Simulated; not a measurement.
Consider the redistribution: `CN(C)[Si]N` + `C[Si]S` → `C[Si]N(C)C` + `N[Si]S`.

Gas-phase electronic energies from the program, PBE0-D4/def2-TZVP geometries. CBS: MP2 limit from def2 TZ/QZ plus the TZ coupled-cluster correction, frozen cores. This one scheme is used for every species. Functionals use def2-TZVPP. One conformer a species, not always the lowest.

(1) Is it downhill or uphill in electronic energy at CCSD(T)/CBS, and by how much? (Best estimate.)

(2) What do these levels give: BLYP-D4, CAM-B3LYP, RPA@PBE/def2-TZVPP, CCSD/def2-SVP, SCS-MP2/def2-TZVPP, CCSD/def2-TZVPP? (Estimate.)

(3) What do rigid-rotor, harmonic-oscillator terms from PBE0-D4/def2-TZVP frequencies (298.15 K, 1 bar) make of the CCSD(T)/CBS value? (An estimate is asked.)

Largest T1 diagnostic among the species: 0.014.

Answers

(1) The program gave: Downhill: ΔE = -10.0 kJ/mol.

(2) Computed: BLYP-D4 -9.9, CAM-B3LYP -8.5, RPA@PBE/def2-TZVPP -10.8, CCSD/def2-SVP -10.8, SCS-MP2/def2-TZVPP -10.3, CCSD/def2-TZVPP -9.3 kJ/mol.

(3) The program gave: ΔZPE = +1.7 kJ/mol, ΔH = -9.2 kJ/mol, ΔS = -15 J/(mol·K), ΔG = -4.8 kJ/mol.

Leaving LDA and LC-ωPBE aside and taking each functional with its dispersion term where it has one, the values, not all of them listed here, spread over 3.0 kJ/mol, from revPBE-D4 to BHLYP-D4. In def2-TZVPP, CCSD(T) changes the Hartree–Fock value by −4.3 kJ/mol (the triples alone add −0.8 kJ/mol) and MP2 changes it by −4.6 kJ/mol.

Wall-clock times of runs on species here (6 to 14 atoms): LC-wPBE/def2-TZVPP single point (2 runs), 0.95 to 3.3 s each on 4 threads; PBE0-D4/def2-TZVP vibrational analysis (4 runs), 22 s to 3.4 min each on 2 to 4 threads. They ran on Arm Neoverse V1 or Arm Neoverse V2 (where recorded). Some hosts were shared, so the times are rough. The program was a development build.
